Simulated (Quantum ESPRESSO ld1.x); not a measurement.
The numbers below are computed, except where a source is named.
Problem. Pu, 94 electrons, occupied as [Rn] 5f6 7s2. Code: ld1.x of Quantum ESPRESSO 7.5. Model: scalar-relativistic Kohn-Sham, LDA (Slater exchange, Perdew-Zunger correlation), spin-polarised, spherical densities, point nucleus; open shells are filled with parallel spins first. Some entries of the table are withheld. Estimate them.

orbital,occ.,eigenvalue (hartree),<r> (bohr)
1s down,1,-4495.16,0.01321
1s up,1,-4495.16,0.01321
2s up,1,-847.401,0.05545
2s down,1,-847.400,0.05545
2p up,3,-698.212,0.05201
2p down,3,-698.211,0.05201
3s up,1,-215.370,0.1431
3s down,1,-215.350,0.1431
3p up,3,-174.210,0.1480
3p down,3,-174.190,0.1480
3d up,5,-139.796,0.1347
3d down,5,-139.779,0.1347
4s up,1,-55.4801,0.3093
4s down,1,-55.4652,0.3093
4p up,3,-42.0545,0.3343
4p down,3,-42.0407,0.3343
4d up,5,-29.0002,0.3464
4d down,5,-28.9852,0.3464
4f up,7,-15.3033,0.3406
4f down,7,-15.2822,0.3404
5s up,1,-12.4118,0.6391
5s down,1,-12.3448,0.6379
5p up,3,-8.21173,0.7216
5p down,3,-8.12649,0.7199
5d up,5,-3.92226,0.8447
5d down,5,-3.81949,0.8425
6s up,1,-1.84372,(1)
6s down,1,-1.73937,(2)
6p up,3,-0.85476,1.769
6p down,3,-0.77484,1.803
7s up,1,(3),4.023
7s down,1,(4),4.188
5f up,6,-0.10932,1.413
5f down,0,-0.01089,1.583

Solution. 
(1) 6s up <r> (bohr): 1.412
(2) 6s down <r> (bohr): 1.422
(3) 7s up eigenvalue (hartree): -0.15373
(4) 7s down eigenvalue (hartree): -0.13919

Timing: the calculation behind this needed 1.5 s of wall time on one thread (processor not recorded).
